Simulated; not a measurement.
`N#CB(F)F` + `C=N` → `C=NB(F)F` + `C#N` at 298.15 K and 1 bar (ligand exchange at a B–C bond).

Program: an electronic-structure code. Geometries: PBE0-D4/def2-TZVP. ΔE: electronic, gas phase. CCSD(T)/CBS is the MP2 limit (def2-TZVPP, def2-QZVPP) plus CCSD(T) − MP2 in def2-TZVPP, frozen cores. This one scheme is used for every species. One conformer a species, not always the lowest.

```json
{"species": "`N#CB(F)F`", "CCSD(T)/CBS energy (Eh)": "-317.24121", "H − E (kJ/mol)": "62.3", "S (J/(mol·K))": "289.7"}
{"species": "`C=N`", "CCSD(T)/CBS energy (Eh)": "-94.52360", "H − E (kJ/mol)": "115.3", "S (J/(mol·K))": "227.0"}
{"species": "`C=NB(F)F`", "CCSD(T)/CBS energy (Eh)": "-318.45710", "H − E (kJ/mol)": "123.0", "S (J/(mol·K))": "304.8"}
{"species": "`C#N`", "CCSD(T)/CBS energy (Eh)": "-93.32098", "H − E (kJ/mol)": "52.4", "S (J/(mol·K))": "201.2"}
```

H − E and S are ideal-gas, rigid-rotor, harmonic terms from PBE0-D4/def2-TZVP, for one conformer and one mirror image of each species. 1 Eh = 2625.50 kJ/mol, R = 8.31446 J/(mol·K).

**Question.** By hand: ΔE, ΔH, ΔS and ΔG.

**Answer.** ΔE = (-318.45710) + (-93.32098) − (-317.24121) − (-94.52360) = -0.01327 Eh = -34.8 kJ/mol. Δ(H − E) = 123.0 + 52.4 − 62.3 − 115.3 = -2.2, so ΔH = -37.0 kJ/mol. ΔS = 304.8 + 201.2 − 289.7 − 227.0 = -10.7 J/(mol·K). ΔG = -37.0 − 298.15 × (-10.7)/1000 = -33.8 kJ/mol.

**Question.** By hand: the equilibrium constant, and the temperature at which ΔG would vanish if ΔH and ΔS stayed fixed.

**Answer.** log₁₀ K = −ΔG/(RT ln 10) = 5.9. ΔG = 0 at ΔH/ΔS = 3458 K, far beyond where these terms or the molecules hold.

The number of gas molecules stays the same, so ΔS is small and ΔH decides. A doubt of 5 kJ/mol in ΔE shifts log₁₀ K by 0.9 here. Other conformers and mirror images would add mixing entropy, several J/(mol·K) or more a flexible species. These are equilibria of isolated gas molecules and say nothing of rates. Largest T1 diagnostic: 0.014 (customary marks: 0.02 for closed shells, 0.045 for open ones).

Wall-clock times of runs on species here (3 to 7 atoms): PBE0-D4/def2-TZVPP single point (4 runs), 0.3 to 2.1 s each; CCSD(T)/def2-TZVPP single point (4 runs), 0.6 to 71 s each; PBE0-D4/def2-TZVP relaxation (4 runs), 1.3 to 28 s each; MP2/def2-QZVPP single point (2 runs), 5.5 to 14 s each; CCSD(T)/def2-QZVPP single point (2 runs), 3.6 to 21 s each; PBE0-D4/def2-TZVP vibrational analysis (4 runs), 3.6 to 74 s each. They ran on 2 threads of Arm Neoverse V2 (where recorded). Some hosts were shared, and the program was a development build.
